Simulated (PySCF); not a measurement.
Species: C7H4ClNO.
Bonds: Cl1–C2, C2–N3 (aromatic), N3–C4 (aromatic), C4–C5 (aromatic), C5–C6 (aromatic), C6–C7 (aromatic), C7–C8 (aromatic), C8–O9 (aromatic), O9–C10 (aromatic), C2–C10 (aromatic), C6–C10 (aromatic). Hydrogens: H11 on C4; H12 on C5; H13 on C7; H14 on C8.

Computed geometry: GFN2-xTB, gas phase.

**Question.** List the bond lengths and angles at this level.

**Answer.** 
```
  bond  length (Å)     order
Cl1–C2       1.717    single
 C2–N3       1.309  aromatic
 N3–C4       1.333  aromatic
 C4–C5       1.377  aromatic
 C5–C6       1.397  aromatic
 C6–C7       1.427  aromatic
 C7–C8       1.355  aromatic
 C8–O9       1.348  aromatic
O9–C10       1.347  aromatic
C2–C10       1.393  aromatic
C6–C10       1.413  aromatic
C4–H11       1.080    single
C5–H12       1.077    single
C7–H13       1.070    single
C8–H14       1.073    single
```

Orders are formal, as drawn. A selection of angles:
```
     angle  degrees
 Cl1–C2–N3    117.7
Cl1–C2–C10    121.2
 N3–C2–C10    121.1
  C2–N3–C4    119.9
  N3–C4–C5    124.4
 N3–C4–H11    114.3
 C5–C4–H11    121.3
  C4–C5–C6    116.6
 C4–C5–H12    121.8
 C6–C5–H12    121.6
  C5–C6–C7    136.4
 C5–C6–C10    118.8
 C7–C6–C10    104.8
  C6–C7–C8    105.8
 C6–C7–H13    127.1
 C8–C7–H13    127.2
  C7–C8–O9    112.7
 C7–C8–H14    130.9
 O9–C8–H14    116.4
 C8–O9–C10    106.3
 C2–C10–O9    130.4
 C2–C10–C6    119.2
 C6–C10–O9    110.4
```

The C–C distances run from 1.355 Å (C7–C8, aromatic) to 1.427 Å (C6–C7, aromatic), a spread of 0.072 Å. The C–N distances run from 1.309 Å (C2–N3, aromatic) to 1.333 Å (N3–C4, aromatic), a spread of 0.024 Å. The 5-membered ring C6–C7–C8–O9–C10 has internal angles of 104.8° to 112.7°; it is planar, 0.00 Å rms from its mean plane, widest ring torsion 0°. The 6-membered ring C2–N3–C4–C5–C6–C10 has internal angles of 116.6° to 124.4° (sum 720°, against 720° for a flat polygon); it is planar, 0.00 Å rms from its mean plane, widest ring torsion 0°. N3 (pyridine-type nitrogen) is bent (angle 119.9°). The 10 heavy atoms lie in one plane (0.000 Å rms).

Point group: Cs (every atom within 0.08 Å of its image). Stationary, but not proved a minimum.

The TDDFT wB97X-D/def2-SVPD run behind this (14 atoms in its input) took 2 min (wall time) on one thread (processor not recorded).
